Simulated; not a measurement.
**Molecular dynamics of F2H2SSi**

input.yaml

```yaml
crystal:
  periodic: [false, false, false]
  atoms:
    - { symbol: Si, position_ang: [-0.0725, 0.0868, 0.5295] }
    - { symbol: H, position_ang: [-0.1493, 0.2934, -1.333] }
    - { symbol: S, position_ang: [0.7916, -1.6697, 0.0742] }
    - { symbol: H, position_ang: [0.319, -0.5669, -1.2694] }
    - { symbol: F, position_ang: [-1.5165, 0.3936, 1.1095] }
    - { symbol: F, position_ang: [0.6276, 1.4628, 0.8891] }
magnetization:
  spin_polarized: true
basis:
  gaussian: { orbitals: "6-31G" }
hamiltonian:
  xc: pbe0
  dispersion: d4
md:
  timestep: 0.5
  n_steps: 150
  ensemble: nve
  temperature: 100.0
  initial_velocities: maxwell_boltzmann
  seed: 247216
```

Command:

```bash
$ dft run input.yaml --threads 1 --pin off --max-ram 2048MiB --backend cpu --events-out ev --progress --plain --runs-dir out
```

It starts from a rough guess of a transition structure, not a stationary point.

Output, in part (step lines, the closing report, with atoms numbered from 0):

```
md step     0: t =     0.00 fs  T =   100.0 K  F+E_penalty+E_count = -24162.92622904 eV  E_kin = 0.051704 eV  conserved = -24162.87452504 eV  (25 SCF iters)
md step     1: t =     0.50 fs  T =   105.9 K  F+E_penalty+E_count = -24162.92926640 eV  E_kin = 0.054732 eV  conserved = -24162.87453460 eV  (25 SCF iters)
md step     2: t =     1.00 fs  T =   121.4 K  F+E_penalty+E_count = -24162.93732225 eV  E_kin = 0.062774 eV  conserved = -24162.87454806 eV  (24 SCF iters)
md step     3: t =     1.50 fs  T =   146.3 K  F+E_penalty+E_count = -24162.95018873 eV  E_kin = 0.075624 eV  conserved = -24162.87456459 eV  (23 SCF iters)
md step     4: t =     2.00 fs  T =   179.9 K  F+E_penalty+E_count = -24162.96761069 eV  E_kin = 0.093028 eV  conserved = -24162.87458287 eV  (23 SCF iters)
md step     5: t =     2.50 fs  T =   221.8 K  F+E_penalty+E_count = -24162.98930506 eV  E_kin = 0.114703 eV  conserved = -24162.87460166 eV  (24 SCF iters)
md step     6: t =     3.00 fs  T =   271.5 K  F+E_penalty+E_count = -24163.01498175 eV  E_kin = 0.140362 eV  conserved = -24162.87461946 eV  (26 SCF iters)
md step     7: t =     3.50 fs  T =   328.3 K  F+E_penalty+E_count = -24163.04436386 eV  E_kin = 0.169728 eV  conserved = -24162.87463592 eV  (26 SCF iters)
[... lines left out ...]
Total energy: -24164.44649499 eV, -888.0270294406 hartree
Atom 0 at     0.026525    -0.010660     0.887599 Å, force     1.032695    -3.051546    -1.359674 eV/Å
Atom 1 at    -2.734528     5.515942    -5.103168 Å, force    -0.592020    -0.234186    -1.499778 eV/Å
Atom 2 at     0.861026    -1.846081     0.280093 Å, force    -0.593539     1.464097     0.824236 eV/Å
Atom 3 at    -3.023719     5.401520    -5.835759 Å, force     0.592073     0.234147     1.499861 eV/Å
Atom 4 at    -1.596888     0.264058     0.871966 Å, force    -0.748552     0.446453     0.326090 eV/Å
Atom 5 at     0.758964     1.440301     0.692127 Å, force     0.309343     1.141036     0.209265 eV/Å
Dipole moment:    -0.056795     0.192221     0.245780 e Å
```

The steps, from the saved trajectory:

| time (fs) | T (K) | potential energy less start (eV) | conserved less start (meV/atom) |
| --- | --- | --- | --- |
| 0 | 100 | 0.000 | 0.00 |
| 2.5 | 222 | -0.063 | -0.01 |
| 5 | 537 | -0.226 | -0.03 |
| 7.5 | 992 | -0.462 | -0.07 |
| 10 | 1483 | -0.715 | 0.00 |
| 12.5 | 2226 | -1.101 | -0.25 |
| 15 | 2704 | -1.347 | -0.07 |
| 17.5 | 3031 | -1.517 | -0.22 |
| 20 | 3129 | -1.568 | -0.25 |
| 22.5 | 3061 | -1.530 | 0.04 |
| 25 | 3144 | -1.575 | -0.20 |
| 27.5 | 3201 | -1.605 | -0.21 |
| 30 | 3205 | -1.605 | 0.04 |
| 32.5 | 3339 | -1.676 | -0.23 |
| 35 | 3371 | -1.693 | -0.22 |
| 37.5 | 3316 | -1.662 | 0.05 |
| 40 | 3414 | -1.715 | -0.21 |
| 42.5 | 3477 | -1.747 | -0.21 |
| 45 | 3492 | -1.753 | 0.03 |
| 47.5 | 3603 | -1.813 | -0.25 |
| 50 | 3532 | -1.776 | -0.25 |
| 52.5 | 3284 | -1.646 | 0.04 |
| 55 | 3167 | -1.587 | -0.20 |
| 57.5 | 3092 | -1.548 | -0.19 |
| 60 | 3097 | -1.549 | 0.06 |
| 62.5 | 3319 | -1.666 | -0.23 |
| 65 | 3427 | -1.722 | -0.25 |
| 67.5 | 3347 | -1.679 | 0.02 |
| 70 | 3318 | -1.665 | -0.22 |
| 72.5 | 3201 | -1.605 | -0.22 |
| 75 | 3041 | -1.520 | 0.06 |

The run went to its last step. The conserved energy stayed within 0.3 meV per atom of its start (net change 0.057 meV per atom), so the integration is sound. The kinetic energy rose, since the run started high on the potential surface and went downhill. It ends in pieces (F2SSi + H2), so much of that is their flight and rotation, not heat. A run of 0.075 ps of so small a system gives no equilibrium averages. The orbitals were unrestricted but ended closed-shell. Limits of this set-up: no polarisation functions.

The planned step would form H2–H4 and break Si1–H2, S3–H4. These pairs go: H2–H4 0.98 → 0.80 Å, Si1–H2 1.88 → 8.61 Å, S3–H4 1.80 → 10.25 Å. In the last frame they stand as after the step (other bonds may differ from the relaxed reactants and products). It ends as F2SSi + H2. Pairs count as bonded within 1.25 times the sum of covalent radii (0.12 Å more for H–H).

Last frame:

```xyz
6
Properties=species:S:1:pos:R:3
Si 0.026 -0.011 0.888
H -2.735 5.516 -5.103
S 0.861 -1.846 0.280
H -3.024 5.402 -5.836
F -1.597 0.264 0.872
F 0.759 1.440 0.692
```

The run took 5.6 min on 1 thread of Arm Neoverse V2 (shared host), peak memory 0.14 GiB.
